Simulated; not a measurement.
Species: the californium ion Cf18+. Configuration: [Hg]. All-electron calculation, non-relativistic Kohn-Sham, LDA (Slater exchange, Perdew-Wang correlation), spin-unpolarised, spherical densities, point nucleus; relativity is left out, which matters for an element this heavy. Program: a radial shooting solver on a logarithmic mesh with Libxc functionals.

Normalised radial functions P(r) = r R(r), r in bohr:

r,4p,5p,6s
0.001198,0.0065,0.0035,0.0550
0.001816,0.0146,0.0077,0.0783
0.002775,0.0325,0.0171,0.1081
0.00424,0.0704,0.0372,0.1407
0.006479,0.1470,0.0776,0.1649
0.009822,0.2848,0.1504,0.1583
0.01501,0.5069,0.2673,0.0873
0.02293,0.7641,0.4015,-0.0671
0.03505,0.8402,0.4369,-0.2386
0.05312,0.3674,0.1777,-0.2237
0.08118,-0.7065,-0.3895,0.1233
0.124,-1.1811,-0.5766,0.3718
0.1895,0.3078,0.3057,-0.1411
0.2873,1.9713,0.8527,-0.4826
0.4391,1.4348,-0.4993,0.4432
0.6709,0.3055,-1.4842,0.4207
1.025,0.0148,-0.6789,-1.0057
1.554,0.0001,-0.0763,-0.8155
2.375,0.0000,-0.0012,-0.1005
3.629,0.0000,0.0000,-0.0012

4p: eigenvalue -1579.7 eV, 2 radial nodes at r = 0.0624, 0.178 bohr, <r> = 0.334 bohr, 90 % of the charge inside 0.480 bohr. 5p: eigenvalue -591.80 eV, 3 radial nodes at r = 0.0615, 0.169, 0.390 bohr, <r> = 0.681 bohr, 90 % of the charge inside 0.958 bohr. 6s: eigenvalue -327.03 eV, 5 radial nodes at r = 0.0195, 0.0719, 0.175, 0.371, 0.760 bohr, <r> = 1.20 bohr, 90 % of the charge inside 1.65 bohr.

Cost: the run behind this took 0.12 s of wall time on one thread (processor not recorded).
